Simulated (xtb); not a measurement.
xtb input (GFN2-xTB):

```bash
xtb mol.xyz --gfn 2 --sp --chrg 0 --uhf 1
```
mol.xyz:
```
7

C      1.16415297    -0.10205851    -0.42726877
N      0.63102203    -1.23167218    -0.50521290
C     -0.68143417    -1.22628947    -0.04902416
C     -1.11007099    -0.01240266     0.38189915
S      0.16744167     1.15930947     0.21161014
H     -1.25680093    -2.13868335    -0.06180368
H     -2.07530684     0.25594090     0.77889446
```

Output:

```
           -------------------------------------------------
          |                Calculation Setup                |
           -------------------------------------------------

           -------------------------------------------------
          |                 G F N 2 - x T B                 |
           -------------------------------------------------

        Reference                      10.1021/acs.jctc.8b01176
      * Hamiltonian:
        H0-scaling (s, p, d)           1.850000    2.230000    2.230000
        zeta-weighting                 0.500000
      * Dispersion:
        s8                             2.700000
        a1                             0.520000
        a2                             5.000000
        s9                             5.000000
      * Repulsion:
        kExp                           1.500000    1.000000
        rExp                           1.000000
      * Coulomb:
        alpha                          2.000000
        third order                    shell-resolved
        anisotropic                    true
        a3                             3.000000
        a5                             4.000000
        cn-shift                       1.200000
        cn-exp                         4.000000
        max-rad                        5.000000

          ...................................................
          :                      SETUP                      :
          :.................................................:
          :  # basis functions                  28          :
          :  # atomic orbitals                  27          :
          :  # shells                           13          :
          :  # electrons                        25          :
          :  max. iterations                   250          :
          :  Hamiltonian                  GFN2-xTB          :
          :  restarted?                      false          :
          :  GBSA solvation                  false          :
          :  PC potential                    false          :
          :  electronic temp.          300.0000000     K    :
          :  accuracy                    1.0000000          :
          :  -> integral cutoff          0.2500000E+02      :
          :  -> integral neglect         0.1000000E-07      :
          :  -> SCF convergence          0.1000000E-05 Eh   :
          :  -> wf. convergence          0.1000000E-03 e    :
          :  Broyden damping             0.4000000          :
          :  net charge                          0          :
          :  unpaired electrons                  1          :
          ...................................................

 iter      E             dE          RMSdq      gap      omega  full diag
   1    -13.6422669 -0.136423E+02  0.510E+00    2.97       0.0  T
   2    -13.6445829 -0.231600E-02  0.321E+00    2.84       1.0  T
   3    -13.6159061  0.286768E-01  0.252E+00    3.19       1.0  T
   4    -13.6545234 -0.386173E-01  0.892E-01    2.93       1.0  T
   5    -13.6581998 -0.367642E-02  0.235E-01    3.01       1.0  T
   6    -13.6583195 -0.119721E-03  0.123E-01    3.02       1.0  T
   7    -13.6583734 -0.539317E-04  0.382E-02    3.00       1.0  T
   8    -13.6583767 -0.322286E-05  0.196E-02    3.01       1.9  T
   9    -13.6583774 -0.716149E-06  0.330E-03    3.01      11.4  T
  10    -13.6583774 -0.132620E-07  0.170E-03    3.01      22.2  T
  11    -13.6583774 -0.401118E-08  0.667E-04    3.01      56.6  T
  12    -13.6583774 -0.181273E-08  0.274E-04    3.01     137.9  T

   *** convergence criteria satisfied after 12 iterations ***

         #    Occupation            Energy/Eh            Energy/eV
      -------------------------------------------------------------
         1        2.0000           -0.7465251             -20.3140
       ...           ...                  ...                  ...
         7        2.0000           -0.5223715             -14.2145
         8        2.0000           -0.4987159             -13.5708
         9        2.0000           -0.4787544             -13.0276
        10        2.0000           -0.4356498             -11.8546
        11        2.0000           -0.4232974             -11.5185
        12        2.0000           -0.4147885             -11.2870
        13        1.0000           -0.3733352             -10.1590 (HOMO)
        14                         -0.2627513              -7.1498 (LUMO)
        15                         -0.2145955              -5.8394
        16                         -0.2047174              -5.5706
        17                         -0.1181152              -3.2141
        18                         -0.0086318              -0.2349
       ...                                ...                  ...
        27                          0.6147117              16.7272
      -------------------------------------------------------------
                  HL-Gap            0.1105839 Eh            3.0091 eV
             Fermi-level           -0.3560525 Eh           -9.6887 eV

 SCC (total)                   0 d,  0 h,  0 min,  0.005 sec
 SCC setup                      ...        0 min,  0.000 sec (  1.653%)
 Dispersion                     ...        0 min,  0.000 sec (  0.791%)
 classical contributions        ...        0 min,  0.000 sec (  0.241%)
 integral evaluation            ...        0 min,  0.001 sec ( 15.997%)
 iterations                     ...        0 min,  0.003 sec ( 50.457%)
 molecular gradient             ...        0 min,  0.001 sec ( 28.301%)
 printout                       ...        0 min,  0.000 sec (  2.318%)

         :::::::::::::::::::::::::::::::::::::::::::::::::::::
         ::                     SUMMARY                     ::
         :::::::::::::::::::::::::::::::::::::::::::::::::::::
         :: total energy             -13.488420184043 Eh    ::
         :: gradient norm              0.024338163882 Eh/a0 ::
         :: HOMO-LUMO gap              3.009139964520 eV    ::
         ::.................................................::
         :: SCC energy               -13.658376858444 Eh    ::
         :: -> isotropic ES            0.004252751320 Eh    ::
         :: -> anisotropic ES          0.001782474528 Eh    ::
         :: -> anisotropic XC          0.009071514091 Eh    ::
         :: -> dispersion             -0.004979814821 Eh    ::
         :: repulsion energy           0.169956674401 Eh    ::
         :: add. restraining           0.000000000000 Eh    ::
         :: total charge               0.000000000000 e     ::
         :::::::::::::::::::::::::::::::::::::::::::::::::::::

           -------------------------------------------------
          |                Property Printout                |
           -------------------------------------------------

    * Orbital Energies and Occupations

         #    Occupation            Energy/Eh            Energy/eV
      -------------------------------------------------------------
         1        2.0000           -0.7465251             -20.3140
         2        2.0000           -0.6741669             -18.3450
         3        2.0000           -0.6356764             -17.2976
         4        2.0000           -0.5944758             -16.1765
         5        2.0000           -0.5583989             -15.1948
         6        2.0000           -0.5437313             -14.7957
         7        2.0000           -0.5223715             -14.2145
         8        2.0000           -0.4987159             -13.5708
         9        2.0000           -0.4787544             -13.0276
        10        2.0000           -0.4356498             -11.8546
        11        2.0000           -0.4232974             -11.5185
        12        2.0000           -0.4147885             -11.2870
Note: The following floating-point exceptions are signalling: IEEE_DENORMAL
normal termination of xtb
        13        1.0000           -0.3733352             -10.1590 (HOMO)
        14                         -0.2627513              -7.1498 (LUMO)
        15                         -0.2145955              -5.8394
        16                         -0.2047174              -5.5706
        17                         -0.1181152              -3.2141
        18                         -0.0086318              -0.2349
        19                          0.0127281               0.3463
        20                          0.0212915               0.5794
        21                          0.1071349               2.9153
        22                          0.1698663               4.6223
        23                          0.2556263               6.9559
        24                          0.3038047               8.2669
       ...                                ...                  ...
        27                          0.6147117              16.7272
      -------------------------------------------------------------
                  HL-Gap            0.1105839 Eh            3.0091 eV
             Fermi-level           -0.3560525 Eh           -9.6887 eV

     #   Z          covCN         q      C6AA      α(0)
     1   6 C        2.047     0.029    30.241     8.882
     2   7 N        1.974    -0.161    25.246     7.451
     3   6 C        3.162     0.032    26.967     8.488
     4   6 C        2.917    -0.032    28.806     8.801
     5  16 S        2.276     0.018   140.316    19.937
     6   1 H        0.926     0.059     2.212     2.326
     7   1 H        0.926     0.056     2.251     2.346

 Mol. C6AA /au·bohr⁶  :       1286.844368
 Mol. C8AA /au·bohr⁸  :      41218.053368
 Mol. α(0) /au        :         58.231855

Wiberg/Mayer (AO) data.
largest (>0.10) Wiberg bond orders for each atom

 ---------------------------------------------------------------------------
     #   Z sym  total        # sym  WBO       # sym  WBO       # sym  WBO
 ---------------------------------------------------------------------------
     1   6 C    3.392 --     2 N    1.952     5 S    1.252
     2   7 N    3.278 --     1 C    1.952     3 C    1.151     5 S    0.122
     3   6 C    3.960 --     4 C    1.679     2 N    1.151     6 H    0.957
     4   6 C    3.949 --     3 C    1.679     5 S    1.164     7 H    0.970
     5  16 S    2.662 --     1 C    1.252     4 C    1.164     2 N    0.122
     6   1 H    0.997 --     3 C    0.957
     7   1 H    0.997 --     4 C    0.970
 ---------------------------------------------------------------------------

Topologies differ in total number of bonds
Writing topology from bond orders to xtbtopo.mol

molecular dipole:
                 x           y           z       tot (Debye)
 q only:       -0.453       0.125       0.186
   full:       -0.733       0.080       0.273       1.998
molecular quadrupole (traceless):
                xx          xy          yy          xz          yz          zz
 q only:        0.840       1.499      -0.134      -0.177      -0.394      -0.706
  q+dip:        1.492       1.743      -0.735      -0.370      -0.602      -0.757
   full:        1.686       1.795      -1.673      -0.098      -1.058      -0.013

           -------------------------------------------------
          | TOTAL ENERGY              -13.488420184043 Eh   |
          | GRADIENT NORM               0.024338163882 Eh/α |
          | HOMO-LUMO GAP               3.009139964520 eV   |
           -------------------------------------------------

------------------------------------------------------------------------
------------------------------------------------------------------------
 total:
 SCF:
```
